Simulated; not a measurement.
Results of a calculation; reference values are marked as such.
Question: The mean radii <r> (bohr) of the occupied orbitals of an atom or ion are listed with their occupations. Level of theory: scalar-relativistic Kohn-Sham, AM05, spin-polarised, spherical densities, point nucleus (a radial shooting solver on a logarithmic mesh with Libxc functionals).

orbital  occ.      <r>
1s up       1  0.01432
1s down     1  0.01432
2s up       1  0.06019
2s down     1  0.06019
2p up       3  0.05564
2p down     3  0.05563
3s up       1   0.1552
3s down     1   0.1552
3p up       3   0.1588
3p down     3   0.1588
3d up       5   0.1442
3d down     5   0.1442
4s up       1   0.3373
4s down     1   0.3373
4p up       3   0.3619
4p down     3   0.3618
4d up       5   0.3760
4d down     5   0.3757
4f up       7   0.3753
4f down     7   0.3744
5s up       1   0.6961
5s down     1   0.6934
5p up       3   0.7693
5p down     3   0.7670
5d up       5   0.8660

Name the element and its charge. Open shells, if any, are filled with parallel spins first.

Answer: Z = 89, actinium, charge +16: Ac16+ in [Xe] 4f14 5d5. The 1s radius gives Z: for a bare nucleus <r> = (2 gamma + 1)/(2Z) with gamma = sqrt(1 - (Z/c)^2), 0.01416 bohr for Z = 89, and screening makes it slightly larger (0.01432 here). The occupations add up to 73, and the charge is Z minus that.

Run time: the run behind this took 0.3 s on one thread of Arm Neoverse V2. The host was shared with other jobs.
